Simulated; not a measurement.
**Nudged elastic band run: BrH2OSi**

Input:

```yaml
crystal:
  periodic: [false, false, false]
  atoms:
    - { symbol: O, position_ang: [-1.203049, 0.039143, -0.131459] }
    - { symbol: Si, position_ang: [0.401704, 0.484012, -0.153853] }
    - { symbol: Br, position_ang: [1.768007, -1.317918, -0.031457] }
    - { symbol: H, position_ang: [-1.510282, -0.575835, -0.810642] }
    - { symbol: H, position_ang: [0.59362, 1.296999, 1.086011] }
magnetization:
  spin_polarized: true
  initial_magnetization: 1
basis:
  gaussian: { orbitals: def2-SVP }
hamiltonian:
  xc: b3lyp
  dispersion: d4
neb:
  order_check: false
  images: 2
  f_tol: 0.05
  max_iterations: 60
  climbing: true
  final_atoms:
    - { symbol: O, position_ang: [-1.32682377, -0.33716863, 0.97661229] }
    - { symbol: Si, position_ang: [-0.06099207, 0.07958503, -0.03021347] }
    - { symbol: Br, position_ang: [1.65002848, -1.35126367, -0.04486564] }
    - { symbol: H, position_ang: [-0.64209214, 0.1372103, -1.39995998] }
    - { symbol: H, position_ang: [0.42987951, 1.39803797, 0.45702679] }
  initial_path:
    images:
      - { positions_ang: [[-1.203049, 0.039143, -0.131459], [0.401704, 0.484012, -0.153853], [1.768007, -1.317918, -0.031457], [-1.510282, -0.575835, -0.810642], [0.59362, 1.296999, 1.086011]] }
      - { positions_ang: [[-1.25465615, -0.08215125, 0.26754555], [0.21847741, 0.44718157, -0.11315734], [1.54513093, -1.32852312, -0.07019756], [-1.09395564, -0.48287819, -1.05762218], [0.63500344, 1.372772, 0.93203153]] }
      - { positions_ang: [[-1.2959144, -0.20758846, 0.63690265], [0.06424539, 0.31237258, -0.07194416], [1.50580476, -1.33963834, -0.0746671], [-0.80455902, -0.24519643, -1.25406151], [0.58042328, 1.40645165, 0.72237012]] }
      - { positions_ang: [[-1.32682377, -0.33716863, 0.97661229], [-0.06099207, 0.07958503, -0.03021347], [1.65002848, -1.35126367, -0.04486564], [-0.64209214, 0.1372103, -1.39995998], [0.42987951, 1.39803797, 0.45702679]] }
```

Run as:

```bash
$ dft run input.yaml --threads 2 --pin off --max-ram 3072MiB --backend cpu --events-out ev --progress --plain --runs-dir out
```

Output, in part (warnings, iteration lines, the closing report on the highest movable image, with atoms numbered from 0):

```
NEB end point (image 0): max|allowed force component| = 1.843e-2 eV/Å (the criterion of neb.relax_end_points is 1.000e-2)
NEB end point (image 3): max|allowed force component| = 2.655e-3 eV/Å (the criterion of neb.relax_end_points is 1.000e-2)
NEB iter   1: max|band force component| = 2.883e0 eV/Å  barrier→ = 2.4296 eV  barrier← = 1.2261 eV  Δτ_max = 0.1957 Å  (219 SCF iters)
NEB iter   2: max|band force component| = 2.014e0 eV/Å  barrier→ = 1.7556 eV  barrier← = 0.5521 eV  Δτ_max = 0.2000 Å  (67 SCF iters)
NEB iter   3: max|band force component| = 2.975e0 eV/Å  barrier→ = 1.7877 eV  barrier← = 0.5842 eV  Δτ_max = 0.0880 Å  (68 SCF iters)
NEB iter   4: max|band force component| = 7.553e-1 eV/Å  barrier→ = 1.7494 eV  barrier← = 0.5459 eV  Δτ_max = 0.0614 Å  (67 SCF iters)
NEB iter   5: max|band force component| = 9.556e-1 eV/Å  barrier→ = 1.7636 eV  barrier← = 0.5601 eV  CI = image 2  Δτ_max = 0.0991 Å  (64 SCF iters)
NEB iter   6: max|band force component| = 9.949e-1 eV/Å  barrier→ = 1.9582 eV  barrier← = 0.7547 eV  CI = image 2  Δτ_max = 0.0501 Å  (66 SCF iters)
NEB iter   7: max|band force component| = 7.642e-1 eV/Å  barrier→ = 2.0385 eV  barrier← = 0.8350 eV  CI = image 2  Δτ_max = 0.1007 Å  (62 SCF iters)
NEB iter   8: max|band force component| = 3.402e-1 eV/Å  barrier→ = 2.0799 eV  barrier← = 0.8764 eV  CI = image 2  Δτ_max = 0.0646 Å  (59 SCF iters)
NEB iter   9: max|band force component| = 2.236e-1 eV/Å  barrier→ = 2.0767 eV  barrier← = 0.8731 eV  CI = image 2  Δτ_max = 0.0312 Å  (60 SCF iters)
NEB iter  10: max|band force component| = 1.087e-1 eV/Å  barrier→ = 2.0736 eV  barrier← = 0.8701 eV  CI = image 2  Δτ_max = 0.0165 Å  (57 SCF iters)
NEB iter  11: max|band force component| = 2.508e-2 eV/Å  barrier→ = 2.0732 eV  barrier← = 0.8697 eV  CI = image 2  Δτ_max = 0.0000 Å  (113 SCF iters)
Total energy: -79991.22239650 eV, -2939.6232030734 hartree
Atom 0 at    -1.408533    -0.306402     0.341716 Å, force    -0.021778    -0.010704    -0.002489 eV/Å
Atom 1 at     0.129278     0.136179     0.009983 Å, force     0.019786     0.004301    -0.013298 eV/Å
Atom 2 at     1.765400    -1.367560     0.055855 Å, force    -0.010555     0.010012     0.001879 eV/Å
Atom 3 at    -1.106002     0.050313    -0.994199 Å, force     0.001879    -0.004556     0.010309 eV/Å
Atom 4 at     0.669856     1.413871     0.545245 Å, force     0.010669     0.000947     0.003599 eV/Å
Dipole moment:     0.256614     0.248666    -0.119629 e Å
```

The run converged. Neighbouring images differ by up to 1.8 eV, so the band resolves the path poorly. Another band between the same ends (7 images) ends at a top of the same energy, where a vibrational analysis finds 1 clearly imaginary mode. So few images can step over the top or miss a turn of the path.

Final band (atoms are numbered from 1 in the order of the input):

```json
{"image": "0", "path coordinate (Å)": "0.00", "energy (eV)": "0.00", "O1–H4 (Å)": "0.97", "Si2–H4 (Å)": "2.28"}
{"image": "1", "path coordinate (Å)": "0.67", "energy (eV)": "0.27", "O1–H4 (Å)": "0.97", "Si2–H4 (Å)": "2.03"}
{"image": "2", "path coordinate (Å)": "1.34", "energy (eV)": "2.07", "O1–H4 (Å)": "1.42", "Si2–H4 (Å)": "1.59"}
{"image": "3", "path coordinate (Å)": "2.30", "energy (eV)": "1.20", "O1–H4 (Å)": "2.52", "Si2–H4 (Å)": "1.49"}
```

Run time: 56 s on 2 threads of Arm Neoverse V1, with other jobs on the host, peak memory 0.23 GiB.
